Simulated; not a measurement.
Reactions of `[GeH][Br]`.

Isolated molecules relaxed with PBE0-D4/def2-TZVP; ΔE leaves out vibrations. CCSD(T)/CBS adds triple-zeta CCSD(T) − MP2 to the extrapolated MP2 energy (def2 sets, frozen cores). This one scheme is used for every species. Functionals use def2-TZVPP. Elements past krypton have def2 core potentials. For Br, Ge, In outer-core shells are correlated without core-valence functions, which leaves a few kJ/mol of doubt a bond. Scalar relativity is left out up to krypton. Each species was taken in one conformer, which may not be the lowest. Close contacts that the SMILES don't draw, and that count in the energies: In···O 2.48 Å in `OC[CH2][InH2]`.

```json
{"reaction": "`[GeH][Br]` + `SC1CCCCC1` → `[SH][Ge][Br]` + `C1CCCCC1`", "B2PLYP (eV)": "-1.45"}
{"reaction": "`[GeH][Br]` + `CCCCSC` → `C[S][GeH]` + `CCCCBr`", "B2PLYP (eV)": "0.15"}
{"reaction": "`[GeH][Br]` + H₂O → `[OH][GeH]` + HBr", "B2PLYP (eV)": "0.48"}
{"reaction": "`[GeH][Br]` + `OC[CH2][InH2]` → `[OH][Ge][Br]` + `C[CH2][InH2]`", "B2PLYP (eV)": "-1.79"}
{"reaction": "`[GeH][Br]` + H–F → `[F][GeH]` + HBr", "B2PLYP (eV)": "0.26"}
{"reaction": "`[GeH][Br]` + `BC(C)C` → `C[CH](C)[GeH]` + `BBr`", "B2PLYP (eV)": "0.70"}
{"reaction": "`[GeH][Br]` + `CB(O)F` → `[F][Ge][Br]` + `CBO`", "B2PLYP (eV)": "0.21"}
```

Q: Give the CCSD(T)/CBS values in the same order. (Estimate.)

A: the program gave: -1.38, 0.14, 0.52, -1.69, 0.35, 0.57, 0.24 eV.

Largest T1 diagnostic: 0.016, for `[OH][GeH]`.

Wall times of runs on species here (2 to 19 atoms): PBE0-D4/def2-TZVPP single point (21 runs), 0.15 to 17 s each on 2 to 4 threads, plus one NVIDIA H100 GPU for 4 of the runs; PBE0-D4/def2-TZVP vibrational analysis (18 runs), 0.8 s to 5.3 min each on 2 to 4 threads, plus one NVIDIA H100 GPU for one of the runs. They ran on various AMD EPYC and Arm Neoverse processors (where recorded). Some hosts and some GPUs were shared with other jobs. The program was a development build.
